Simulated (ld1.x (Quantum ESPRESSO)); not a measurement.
At (Z = 85), TM: configuration errors across variants

```json
{
  "Element": "astatine",
  "Generator": "ld1.x (Quantum ESPRESSO) 7.5",
  "Type": "norm-conserving Troullier–Martins (Kleinman–Bylander form)",
  "Functional": "PBE",
  "Relativity": "non-relativistic",
  "Frozen core": "[Xe] 4f14 5d10",
  "Valence charge": "7",
  "Reference configuration": "6s2 6p5",
  "Partial waves": "6p (bound): rc 2.45 bohr; 6d channel at 0.05 Ry: rc 2.20 bohr; 6s (bound): rc 1.70 bohr",
  "Local potential": "the s channel",
  "Core correction": "a·sin(br)/r model core, default radius (core density twice the valence density)"
}
```

All-electron excitation energies from the reference (eV): (1) 6s2 6p4 10.553; (2) 6s2 6p3 29.143; (3) 6s2 6p2 56.424; (4) 6s1 6p6 8.278; (5) 6s2 6p5.3 -1.721; (6) 6s1 6p5 19.292; (7) 6s2 6p4.5 4.320.

The default core radius of the base comes out at 1.62 bohr.

2 further variants failed, have other tests or another functional or relativity, and are left out.

A true bound ghost makes a file unfit for plane-wave use even where its test errors are small: the radial tests pick states by their node count and pass the ghost by.

Errors AE − PS in meV (a dash: test not solved or not reliable):

| change | (1) | (2) | (3) | (4) | (5) | (6) | (7) | bound ghosts |
| --- | --- | --- | --- | --- | --- | --- | --- | --- |
| base | -0.4 | -7.3 | -35 | -8.5 | +0.1 | -11 | +0.1 | d |
| wave 6d channel at 0.05 Ry: rc 2.20 bohr becomes 6d channel at 0.05 Ry: rc 2.52 bohr | -0.4 | -7.3 | -35 | -8.5 | +0.1 | -11 | +0.1 | none |
| wave 6s (bound): rc 1.70 bohr becomes 6s (bound): rc 2.14 bohr | -0.3 | -7.7 | -39 | -5.9 | +0.1 | -8.4 | +0.1 | d |
| local potential all-electron potential smoothed inside 2.10 bohr (lloc = -2) | +2.1 | +5.2 | -3.7 | -6.9 | +0.2 | -2.8 | +0.6 | none |
| wave 6d channel at 0.05 Ry: rc 2.20 bohr becomes 6d channel at -0.08 Ry: rc 2.20 bohr | -0.4 | -7.3 | -35 | -8.5 | +0.1 | -11 | +0.1 | d |
| all radii but the core radius scaled by about 1.07 (s 1.82, p 2.62, d 2.36 bohr) | -0.3 | -8.1 | -42 | -5.1 | +0.1 | -7.1 | +0.1 | none |
| core correction a·sin(br)/r model core inside 2.10 bohr | -2.4 | -19 | -70 | -6.2 | 0.0 | -11 | -0.3 | d |

(1) Give the same row for: wave 6p (bound): rc 2.45 bohr becomes 6p (bound): rc 2.68 bohr.

Answers

(1) -0.5, -8.8, -43, -5.9, +0.1, -8.2, +0.1; bound ghosts: d.

Time and hardware: 8 timed runs behind this needed 1.1 to 1.8 s of wall time each (median 1.2 s), on one thread (processor not recorded).
